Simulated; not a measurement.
Basis sets compared for nido-2,3-C2B4H8 (Et for H, site b on B) (C₄H₁₂B₄). Charge 0, multiplicity 1. Geometry PBE-D4/def2-SVP. The program on 2 threads of AMD EPYC 7R13 on a shared host and a share (18 GiB) of an NVIDIA H100 80GB HBM3; times are rough, and most runs start from earlier orbitals.

```xyz
20

C     2.470   -0.267   -0.396
B     1.487   -1.065    0.474
B     0.359    0.893   -1.109
B    -0.115   -0.324    0.131
B     1.270    0.706    0.414
C     1.885    0.746   -1.218
H     3.553   -0.239   -0.193
H     1.732   -1.790    1.409
H    -0.331    1.803   -1.499
C    -1.497   -0.483    0.903
C    -2.736   -0.044    0.111
H    -1.419    0.116    1.837
H    -1.616   -1.534    1.246
H    -3.667   -0.150    0.704
H    -2.662    1.016   -0.205
H    -2.865   -0.648   -0.812
H     1.455    1.516    1.287
H     2.526    1.540   -1.635
H     0.461   -1.537   -0.207
H    -0.287   -0.252   -1.241
```

Binding counts from free atoms (C triplet, B doublet, H doublet) in the same basis, without a counterpoise term.

```
           level  functions  energy (Eh)  HOMO (eV)  LUMO (eV)  binding per atom (eV)  wall time
        HF/6-31G         96    -257.0299      -9.60       3.46                   3.08       13 s
 PBE-D4/def2-SVP        172    -258.5044      -6.41      -1.31                   4.34       13 s
PBE0-D4/def2-SVP        172    -258.5675      -7.48      -0.39                   4.30       17 s
```

(1) Estimate the rows for HF/def2-TZVP, PBE-D4/def2-TZVP, PBE0-D4/def2-TZVP.

Results:

(1) 
| level | functions | energy (Eh) | HOMO (eV) | LUMO (eV) | binding per atom (eV) | wall time |
| --- | --- | --- | --- | --- | --- | --- |
| HF/def2-TZVP | 320 | -257.2458 | -9.57 | 2.95 | 3.20 | 14 s |
| PBE-D4/def2-TZVP | 320 | -258.7738 | -6.46 | -1.41 | 4.29 | 15 s |
| PBE0-D4/def2-TZVP | 320 | -258.8299 | -7.48 | -0.47 | 4.25 | 15 s |
